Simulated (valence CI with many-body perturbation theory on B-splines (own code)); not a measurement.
**Sensitivity of CI+MBPT for Db91+**

Calculated by configuration interaction combined with many-body perturbation theory (CI+MBPT): four valence electrons over a frozen Dirac-Fock core [Ne], a basis of 6 s, 6 p, 5 d, 3 f, 1 g functions for each j, with the one-electron correlation potential Σ1, the two-electron term Σ2, the three-electron term Σ3, Breit, model QED; selected CI, second order for the rest, scaled by the run's own slope (own B-spline code, finite nucleus).

No measured spectrum was set against this ion. As an estimate, large intervals hold to a few tenths of a per cent, small ones and those within an open d or f shell to about a per cent.

The reference run has the lowest level (3s^2 3p1/2^2) J=0 and an ionisation energy of 16167.4 eV. Its largest variational space holds 9999 state functions.

Levels are named by their leading jj configuration (3d3/2^4 stands for four electrons in 3d with j = 3/2), which in mixed levels can hold well under half, so a name can repeat and another be missing.

```tsv
Level	Reference (eV)	Shift (cm⁻¹)
(3s^2 3p1/2 3p3/2) J=1	2072.5	-4640
(3s^2 3p1/2 3p3/2) J=2	2085.0	-4632
(3s 3p1/2^2 3p3/2) J=2	2379.2	-1170
(3s 3p1/2^2 3p3/2) J=1	2411.5	-1261
(3s^2 3p1/2 3d3/2) J=2	2416.1	-1470
(3s^2 3p1/2 3d3/2) J=1	2502.0	-1394
(3s 3p1/2^2 3d3/2) J=1	2731.0	+2004
(3s 3p1/2^2 3d3/2) J=2	2743.7	+2000
(3s^2 3p1/2 3d5/2) J=2	2854.3	-4541
(3s^2 3p1/2 3d5/2) J=3	2858.7	-4561
(3s 3p1/2^2 3d5/2) J=3	3162.2	-1061
(3s 3p1/2^2 3d5/2) J=2	3185.9	-1058
```

The ionisation energy moves by -1.6 eV.

(1) Which of these changes was made?
A. shift of the energy in Σ1 (hartree) 0 → -75.208
B. scale of Σ1 1 → 0
C. scale of Σ1 1 → 0.8

Answers

(1) B. scale of Σ1 1 → 0.

Cost: 3 timed runs behind this needed 12 s of wall time each, on one thread of Arm Neoverse V1. The hosts were shared with other jobs.
